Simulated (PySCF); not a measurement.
The vertical singlet excitations below were computed for one of the candidates. Method: TDDFT CAM-B3LYP/def2-SVPD, vertical, gas phase, core orbitals frozen in the response in PySCF 2.14.0, density-fitted response routines. Geometries: PBE0-D3(BJ)/def2-SVP, one conformer each. Relativistic effects are left out although some hold elements past zinc.

| state | E (eV) | λ (nm) | f |
| --- | --- | --- | --- |
| S1 | 5.64 | 219.7 | 0.0056 |
| S2 | 6.33 | 195.7 | 0.0092 |
| S3 | 6.47 | 191.6 | 0.018 |
| S4 | 6.70 | 185.0 | 0.0022 |
| S5 | 6.77 | 183.1 | 0.055 |
| S6 | 7.18 | 172.8 | 0.012 |
| S7 | 7.40 | 167.5 | 0.0009 |
| S8 | 7.65 | 162.0 | 0.048 |
| S9 | 7.91 | 156.7 | 0.026 |
| S10 | 7.97 | 155.6 | 0.012 |
| S11 | 8.19 | 151.3 | 0.049 |
| S12 | 8.24 | 150.5 | 0.035 |
| S13 | 8.43 | 147.1 | 0.037 |
| S14 | 8.54 | 145.2 | 0.012 |
| S15 | 8.60 | 144.2 | 0.028 |

Triplets computed (Tamm–Dancoff): 5.53, 6.16, 6.29, 6.39 eV.

**Question.** Which candidate is it?
A. `[H][Ge]([CH3])([CH3])[N](C)C`
B. `C=C1CCC1`
C. `C(CC)C#C`

**Answer.** A. Its S1, at 5.64 eV, is the lowest among the candidates; the nearest of the others has S1 at 6.52 eV. S1 is HOMO→LUMO (76%), HOMO→LUMO+1 (10%). Löwdin shares by element: HOMO nitrogen 55%, carbon 23% or more (atoms not listed hold the other 22%); LUMO carbon 27% or more, germanium 23% (atoms not listed hold the other 50%). At the same level the other candidates give, for their lowest levels:
- `C=C1CCC1`: 6.85 eV (f 0.239); 6.87 eV (f 0.126); 7.49 eV (f 0.001); 7.56 eV (f 0.005); 7.83 eV (f 0.000); T1 4.19 eV; HOMO -8.35, LUMO 1.28 eV
- `C#CCCC`: 6.52 eV (f 0.000); 6.79 eV (f 0.002); 6.80 eV (f 0.000); 7.48 eV (f 0.032); 7.52 eV (f 0.043); T1 5.36 eV; HOMO -9.02, LUMO 1.33 eV

Time and hardware: 3 timed runs behind this (TDDFT CAM-B3LYP/def2-SVPD; inputs of 13 to 19 atoms) took 31 s to 2.6 min of wall time each, on one thread of Arm Neoverse N1 or Intel Xeon Platinum 8488C (where recorded). Some hosts were shared with other jobs, which can slow a run.
